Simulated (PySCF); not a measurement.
Molecule: C4H5, net charge -1, singlet state. SMILES: CC1=[C-]C1
Geometry from a B3LYP-D3(BJ)/def2-TZVP (unnamed code) optimisation:
```xyz
9

C      1.5495     0.0354    -0.0367
C      0.0727     0.1177     0.0645
C     -0.9617     0.8044     0.4943
C     -1.1370    -0.6131    -0.3081
H      1.9483    -0.8701     0.4449
H      1.8923     0.0011    -1.0818
H      2.0225     0.9041     0.4417
H     -1.4732    -1.5016     0.2451
H     -1.5311    -0.6003    -1.3343
```
Charge -1, spin multiplicity 1.

Dispersion corrections to the total energy (kcal/mol) from the dftd3 and dftd4 libraries through PySCF: D3(BJ) without and D4 with the three-body term, each with the damping fitted for the functional named.

| functional | D3(BJ) | D4 |
|---|---|---|
| PBE0 | -2.85 | -3.29 |
| revPBE | -8.86 | -14.13 |
| B2GP-PLYP | -1.89 | -1.63 |
| r2SCAN | -0.91 | -0.99 |
| BHLYP | ___ | -4.33 |
| PBE | ___ | -3.96 |
| B3LYP | -5.75 | ___ |

Q: Fill in the missing entries.

A: 
- BHLYP, D3(BJ): -4.39
- PBE, D3(BJ): -3.38
- B3LYP, D4: -6.32
